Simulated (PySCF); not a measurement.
# Finite-field polarisability of Hg⁺ (mercury, charge +1)

[Xe] 4f14 5d10 6s1, 2S determinant. Computed with PySCF 2.14 in aug-cc-pVTZ-PP with ECP60MDF (6s6p5d3f2g, 88 functions), with scalar relativity through the core potential. Frozen: 5s2 5p6. Energy changes in a uniform field (μhartree):

| axis | F (au) | HF | MP2 | CCSD | CCSD(T) |
| --- | --- | --- | --- | --- | --- |
| x | 0.0029 | -102.435 | -75.887 | -87.288 | -85.913 |
| x | 0.0058 | -409.757 | -303.677 | -349.197 | -343.701 |

Task: Derive α along x at CCSD(T) from the two fields.

Result: With ΔE = −αF²/2 − γF⁴/24, α = −(16 ΔE(F) − ΔE(2F))/(6F²) = 20.43 bohr³.

Task: And the mean polarisability at each level?

Result: HF 24.36, MP2 18.04, CCSD 20.76, CCSD(T) 20.43 bohr³.

Cost: the PySCF run behind this needed 3.8 min of wall time on one thread of Arm Neoverse N1. The host was shared, so the time is rough. Work shared with other runs, such as the integrals, isn't counted.
